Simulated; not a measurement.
The numbers below are computed, except where a source is named.
Exchange energies: the exact (Fock) value of the Kohn-Sham orbitals and density-functional approximations, in hartree. Species: Zn+ [Ar] 3d10 4s1; Bi3+ [Hg]. Level of theory: non-relativistic Kohn-Sham, exchange-only B88, spin-polarised, spherical densities, point nucleus (a radial shooting solver on a logarithmic mesh with Libxc functionals). Every spin shell is full or empty, so the densities are truly spherical. Functionals are evaluated on that one density, not self-consistently.

| functional | Zn+ | Bi3+ |
|---|---|---|
| exact | -69.2795 | -365.324 |
| LDA | -65.352 | -351.61 |
| B88 | -69.560 | -365.52 |
| revPBE | -69.374 | -364.35 |
| AM05 | -65.723 | -352.31 |
| EV93 | -69.647 | -363.40 |
| APBE | -69.846 | -366.15 |
| TPSS | -69.492 | -363.70 |
| r2SCAN | -69.434 | -364.62 |
| MS2 | -69.228 | -362.85 |

Cost: of two timed runs behind this, the shorter took 0.16 s of wall time and the longer 0.26 s, on one thread (processor not recorded).
